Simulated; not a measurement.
Values are calculated unless marked as measured or tabulated.
Pu LXX, 25 electrons, occupied as [Ar] 3d7. Code: a radial shooting solver on a logarithmic mesh with Libxc functionals. Model: scalar-relativistic Kohn-Sham, r2SCAN, spin-polarised, spherical densities, finite nucleus; open shells are filled with parallel spins first (spin-orbit coupling, left out, can overturn this in heavy ions); meta-GGA in the generalised Kohn-Sham scheme; Fermi nuclear charge, rms radius 5.8948 fm.

Radial electron density D(r) = 4 pi r^2 rho(r):

r (bohr),D(r) (e/bohr),spin D(r)
0.000534,10.64,-0.000254
0.0006021,12.54,-0.000299
0.0006734,14.60,-0.000347
0.0007593,17.13,-0.000406
0.0008493,19.85,-0.000469
0.0009576,23.19,-0.000545
0.00108,27.01,-0.000632
0.001208,31.05,-0.000723
0.001362,35.93,-0.000832
0.001523,41.03,-0.000945
0.001717,47.10,-0.00108
0.001936,53.80,-0.00122
0.002165,60.62,-0.00136
0.002442,68.48,-0.00152
0.002731,76.27,-0.00168
0.003079,84.97,-0.00184
0.003472,93.86,-0.00200
0.003883,102.1,-0.00213
0.004378,110.7,-0.00224
0.004897,118.1,-0.00230
0.005521,125.0,-0.00229
0.006225,130.5,-0.00213
0.006963,134.0,-0.00175
0.007851,135.8,-0.000939
0.008781,135.6,0.000509
0.009901,133.5,0.00339
0.01116,129.7,0.00874
0.01249,125.5,0.0177
0.01408,121.1,0.0348
0.01575,118.2,0.0627
0.01775,117.7,0.114
0.02002,120.9,0.203
0.02239,127.7,0.341
0.02525,138.5,0.582
0.02846,151.6,0.970
0.03184,163.7,1.53
0.0359,173.4,2.42
0.04015,176.8,3.62
0.04527,172.8,5.39
0.05104,161.2,7.76
0.05709,145.9,10.5
0.06437,129.4,14.0
0.072,118.3,17.5
0.08118,114.3,21.1
0.09153,118.5,24.0
0.1024,125.9,25.4
0.1154,131.2,25.2
0.1291,128.0,23.1
0.1456,113.3,19.3
0.1641,89.10,14.5
0.1836,63.08,9.98
0.207,37.76,5.89
0.2315,20.19,3.16
0.261,8.684,1.38
0.2943,3.062,0.501
0.3292,0.9497,0.161
0.3712,0.2140,0.0382
0.4151,0.04172,0.00786
0.4681,0.005406,0.00109
0.5278,0.0005003,0.000108

D(r) has 3 maxima, at r = 0.00817, 0.0402, 0.117 bohr, and minima at 0.0171, 0.0805 bohr, inside which lie 1.86, 11.04 electrons.

The run behind this took 0.14 s of wall time on one thread (processor not recorded).
